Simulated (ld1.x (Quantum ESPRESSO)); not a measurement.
# Pseudopotential generation for vanadium (V): PAW, PBE, fully relativistic.

| Property | Result |
| --- | --- |
| Element | vanadium (V) |
| Generator | ld1.x (Quantum ESPRESSO) 7.5 |
| Type | PAW |
| Functional | PBE |
| Relativity | fully relativistic |
| Frozen core | [Ne] |
| Valence charge | 13 |
| Reference configuration | 3s2 3p6 3d3 4s1 4p0 (charge +1) |
| Partial waves | 3s (bound): rcut 1.35, rcutus 1.70 bohr; 4s (bound): rcut 1.35, rcutus 1.70 bohr; 3p (bound): rcut 1.50, rcutus 1.60 bohr; 4p (bound, empty): rcut 1.50, rcutus 1.60 bohr; 3d (bound): rcut 1.90, rcutus 2.05 bohr; 3d channel at 0.6 Ry: rcut 1.90, rcutus 2.05 bohr; 4f channel at 0.15 Ry: rc 1.55 bohr |
| Local potential | the f channel |
| Core correction | Bessel-smoothed model core, default radius (core density twice the valence density) |
| Augmentation charge | BESSEL, radius 1.15 bohr |

Open shells are filled in proportion to 2j + 1 (rel_dist='average').

All-electron outer shells of the reference configuration (PBE, scalar-relativistic, ld1.x):

| shell | level (eV) | outermost node (bohr) | outermost maximum (bohr) |
| --- | --- | --- | --- |
| 2p | -510.70 | – | 0.21 |
| 3s | -77.83 | 0.38 | 0.82 |
| 3p | -51.65 | 0.35 | 0.84 |
| 3d | -12.63 | – | 0.90 |
| 4s | -10.90 | 1.17 | 2.59 |
| 4p | -6.83 | 1.29 | 3.20 |

Problem. Does the generator finish with these settings?

Solution. Yes, a potential is produced and its reference levels are reproduced.

Problem. Tests: 3s2 3p6 3d3 4s2 4p0; 3s2 3p6 3d3 4s0 4p0; 3s2 3p6 3d2 4s0 4p0; 3s2 3p6 3d4 4s1 4p0; 3s2 3p6 3d2 4s2 4p1; 3s2 3p6 3d4 4s0 4p0; 3s2 3p6 3d3 4s0 4p2. Which has the largest error in its energy relative to the reference configuration, and how large is it?

Solution. 3s2 3p6 3d4 4s1 4p0, with +11 meV (all-electron minus pseudo) on -7.15 eV.

The ghost test of this file was not conclusive.

Cost: the run behind this took 4.2 s of wall time on one thread (processor not recorded).
